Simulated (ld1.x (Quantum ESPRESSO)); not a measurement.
Scattering properties, PAW potential for Mn (Z = 25)

ld1.x (Quantum ESPRESSO) 7.5 input, shortened:

```
&input
   title='Mn', zed=25., rel=1, dft='PBE', iswitch=3,
   config='[Ar] 3d5 4s1.75 4p0'
 /
 &inputp
   pseudotype=3, lpaw=.true., tm=.true., lloc=-1, rcloc=1.75,
   nlcc=.true., new_core_ps=.true., rcore=2.25,
   which_augfun='BESSEL', rmatch_augfun=1.50
 /
6
4S  1  0   1.75   0.00  2.00  2.50  0.0
4S  1  0   0.00   1.75  2.00  2.50  0.0
4P  2  1   0.00   0.00  2.65  2.90  0.0
4P  2  1   0.00   2.50  2.65  2.90  0.0
3D  3  2   5.00   0.00  2.10  2.20  0.0
3D  3  2   0.00  -0.30  2.10  2.20  0.0
 &test
   configts(1)='3d5 4s1.75 4p0'
 /
```

The phase is arctan(r·u′/u) with u = r·R(r), unwrapped; energies in Ry, scanned from -3 to 5 Ry. A pole is an energy at which the radial function vanishes at the test radius. The pseudo phase is shifted by a multiple of π to meet the all-electron one at the reference energy, and phase errors are pseudo minus all-electron; the curves can meet again beyond the range given. Levels narrower than the energy grid can be missing from the lists of poles.

Q: For each channel, where are the poles, and over which energies does the pseudopotential scatter like the atom?

A:

| channel | radius (bohr) | reference energy (Ry) | poles, all-electron | poles, pseudo | unbroken range about the reference energy with phases within 0.05 rad | phase error 1 Ry above the reference energy (rad) |
| --- | --- | --- | --- | --- | --- | --- |
| s | 3.16 | -0.49 | 0.42 | 0.42 | below 2.3 | -0.000 |
| p | 3.16 | -0.20 | 1.18 | 1.18 | below 3.4 | -0.001 |
| d | 3.16 | -0.64 | -0.58, 2.55 | -0.58, 2.60 | below 4.0 | +0.000 |

Phases in the d channel:

```tsv
E (Ry)	all-electron	pseudo
-3.00	1.387	1.387
-2.76	1.379	1.379
-2.52	1.370	1.370
-2.28	1.359	1.359
-2.04	1.346	1.346
-1.80	1.331	1.331
-1.56	1.310	1.310
-1.32	1.282	1.282
-1.08	1.236	1.236
-0.84	1.105	1.105
-0.60	-1.484	-1.484
-0.36	-1.825	-1.825
-0.12	-1.925	-1.925
0.12	-2.032	-2.032
0.36	-2.197	-2.197
0.60	-2.521	-2.520
0.84	-3.182	-3.177
1.08	-3.900	-3.893
1.32	-4.268	-4.263
1.56	-4.447	-4.442
1.80	-4.550	-4.545
2.04	-4.618	-4.613
2.28	-4.668	-4.662
2.52	-4.708	-4.701
2.76	-4.743	-4.734
3.00	-4.776	-4.765
3.24	-4.809	-4.795
3.48	-4.847	-4.827
3.72	-4.893	-4.863
3.96	-4.955	-4.907
4.20	-5.050	-4.967
4.44	-5.226	-5.054
4.68	-5.638	-5.205
4.92	-6.543	-5.514
```

Time and hardware: the run behind this took 1.4 s of wall time on one thread (processor not recorded).
